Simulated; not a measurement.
The numbers below are computed, except where a source is named.
Task: The berkelium ion Bk60+, configuration [Kr] 4d1 (the NIST ground configuration). Code: a radial shooting solver on a logarithmic mesh with Libxc functionals. Model: scalar-relativistic Kohn-Sham, r2SCAN, spin-polarised, spherical densities, finite nucleus; open shells are filled with parallel spins first (spin-orbit coupling, left out, can overturn this in heavy ions); meta-GGA in the generalised Kohn-Sham scheme; Fermi nuclear charge, rms radius 5.82 fm (estimated from 0.836 A^(1/3) + 0.57 fm). Some entries of the table are withheld. Estimate them.

| orbital | occ. | eigenvalue (hartree) | <r^2> (bohr^2) | <1/r> (bohr^-1) |
|---|---|---|---|---|
| 1s up | 1 | -4987.658 | 0.0002247 | 135.3 |
| 1s down | 1 | -4987.658 | 0.0002247 | 135.3 |
| 2s up | 1 | -1057.534 | 0.003325 | 31.98 |
| 2s down | 1 | -1057.440 | 0.003324 | 31.98 |
| 2p up | 3 | -885.4949 | 0.003060 | 25.89 |
| 2p down | 3 | -885.4140 | 0.003059 | 25.89 |
| 3s up | 1 | -362.8687 | 0.02077 | 11.90 |
| 3s down | 1 | -362.8376 | 0.02077 | 11.90 |
| 3p up | 3 | -315.0400 | 0.02252 | 10.22 |
| 3p down | 3 | -315.0010 | 0.02251 | 10.22 |
| 3d up | 5 | -278.1133 | 0.01863 | 9.403 |
| 3d down | 5 | -278.0389 | 0.01863 | 9.402 |
| 4s up | 1 | -172.0434 | 0.08187 | 5.714 |
| 4s down | 1 | -171.8103 | 0.08189 | 5.713 |
| 4p up | 3 | -154.4128 | 0.09130 | 5.090 |
| 4p down | 3 | -154.1837 | 0.09134 | 5.088 |
| 4d up | 1 | -139.5914 | 0.09044 | 4.729 |
| 4d down | 0 | -139.3572 | 0.09044 | 4.729 |
| 5s up | 0 | -99.09151 | 0.2335 | (1) |
| 5s down | 0 | -98.85330 | 0.2332 | (2) |
| 5p up | 0 | -90.93824 | 0.2610 | (3) |
| 5p down | 0 | -90.66749 | 0.2610 | (4) |

Result: 
(1) 5s up <1/r> (bohr^-1): 3.334
(2) 5s down <1/r> (bohr^-1): 3.341
(3) 5p up <1/r> (bohr^-1): 3.028
(4) 5p down <1/r> (bohr^-1): 3.034

Time and hardware: the calculation behind this took 0.17 s of wall time on one thread (processor not recorded).
